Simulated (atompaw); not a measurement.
**PBE PAW (atompaw) dataset for Br (Z = 35), scalar-relativistic all-electron reference.**

```json
{
 "Element": "Br (Z = 35)",
 "Generator": "atompaw 4.2.0.5",
 "Type": "PAW",
 "Functional": "PBE",
 "Relativity": "scalar-relativistic",
 "Frozen core": "[Ar]",
 "Valence charge": "17",
 "Reference configuration": "3d10 4s2 4p4 (charge +1)",
 "Partial waves": "4s (bound): rc 1.80 bohr; 4s channel at -0.5 Ry: rc 1.05 bohr; 4p (bound): rc 1.80 bohr; 4p channel at 0.8 Ry: rc 1.80 bohr; 3d (bound): rc 0.90 bohr; 3d channel at -4.3 Ry: rc 0.90 bohr",
 "Local potential": "bessel scheme, radius 1.65 bohr",
 "Core correction": "smooth core density matched at 1.80 bohr",
 "Augmentation charge": "sinc compensation charge, radius 1.40 bohr; PAW radius 1.80 bohr; waves and projectors: custom rrkj vanderbiltortho"
}
```

All-electron outer shells of the reference configuration (PBE, scalar-relativistic, ld1.x):

| shell | level (eV) | outermost node (bohr) | outermost maximum (bohr) |
| --- | --- | --- | --- |
| 3p | -184.71 | 0.21 | 0.48 |
| 3d | -77.92 | – | 0.43 |
| 4s | -30.40 | 0.67 | 1.41 |
| 4p | -17.47 | 0.70 | 1.62 |

Q: Does the generator finish with these settings?

A: No. atompaw 4.2.0.5 stopped with "atompaw: The overlap operator has at least one negative eigenvalue!": the overlap operator built from these waves and projectors is not positive definite.

The atompaw run behind this lasted 5.5 s of wall time on one thread (processor not recorded).
